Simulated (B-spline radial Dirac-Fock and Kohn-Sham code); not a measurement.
## X-ray scattering factor of Ag³¹⁺

System: silver as Ag³¹⁺, 1s2 2s2 2p6 3s2 3p4.

Model: configuration-average Dirac-Fock orbitals. Program: a radial B-spline solver. f₀ is the Fourier transform of the spherical electron density, S the Waller-Hartree incoherent function, and s = sin θ/λ.

| s (Å⁻¹) | f₀ | S |
| --- | --- | --- |
| 0 | 16.000 | 0.000 |
| 0.04 | 15.990 | 0.012 |
| 0.05 | 15.984 | 0.019 |
| 0.06 | 15.977 | 0.027 |
| 0.08 | 15.959 | 0.048 |
| 0.1 | 15.937 | 0.075 |
| 0.13 | 15.893 | 0.127 |
| 0.16 | 15.838 | 0.191 |
| 0.2 | 15.749 | 0.296 |
| 0.26 | 15.580 | 0.493 |
| 0.33 | 15.332 | 0.778 |
| 0.42 | 14.942 | 1.216 |
| 0.54 | 14.317 | 1.898 |
| 0.68 | 13.476 | 2.773 |
| 0.87 | 12.231 | 3.986 |
| 1.11 | 10.664 | 5.395 |
| 1.41 | 8.953 | 6.837 |
| 1.79 | 7.357 | 8.216 |
| 2.28 | 6.053 | 9.556 |
| 2.91 | 4.912 | 10.918 |
| 3.7 | 3.687 | 12.238 |
| 4.71 | 2.474 | 13.373 |
| 6 | 1.636 | 14.204 |

f₀ starts at the number of electrons, 16, and has fallen to half at s ≈ 1.64 Å⁻¹. The sum of ⟨r²⟩ over the electrons is 0.8638 bohr².

Values without a named source are computed, but for edge energies of neutral atoms, which are taken from tables.
